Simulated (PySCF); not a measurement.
# From computed data to an observable: oscillator strength and radiative lifetime

Al2(mu-NH2)2(F)4 (Al₂F₄H₄N₂), SMILES [F][Al]([F])[NH2].[F][Al]([F])[NH2] (of the two monomers; the molecule is their bridged dimer), neutral, multiplicity 1.

Coordinates come from a B3LYP-D3(BJ)/def2-SVP optimisation. The isomer is the one that the SMILES or the coordinates give; other isomers of the formula were not compared. The values are those of a single conformer.

TDA-LC-ωPBE/def2-SVPD (PySCF 2.14.0) puts the first singlet state with f over 0.02 at 9.44 eV (vertical), with the transition dipole (0.000, 0.000, -1.179) in atomic units.

### Question
Find the oscillator strength, the wavelength and the radiative lifetime that this transition would have in vacuum if emission retraced absorption.

### Answer

|μ|² = 1.3900 au, so |μ| = 3.00 D. ΔE = 9.44/27.211 = 0.3469 hartree. f = (2/3) ΔE |μ|² = 0.321 (the program prints 0.321).
λ = 1239.84/9.44 = 131 nm; ν = 76139 cm⁻¹.
Einstein's coefficient A = 0.6670 ν² f s⁻¹ (ν in cm⁻¹) = 1.2e9 s⁻¹, so τ = 1/A = 0.80 ns. This state is S2; the lower singlet has f = 0.000. The figure is the radiative limit of this one transition; relaxation, internal conversion, crossing to triplets and a medium change what is measured.
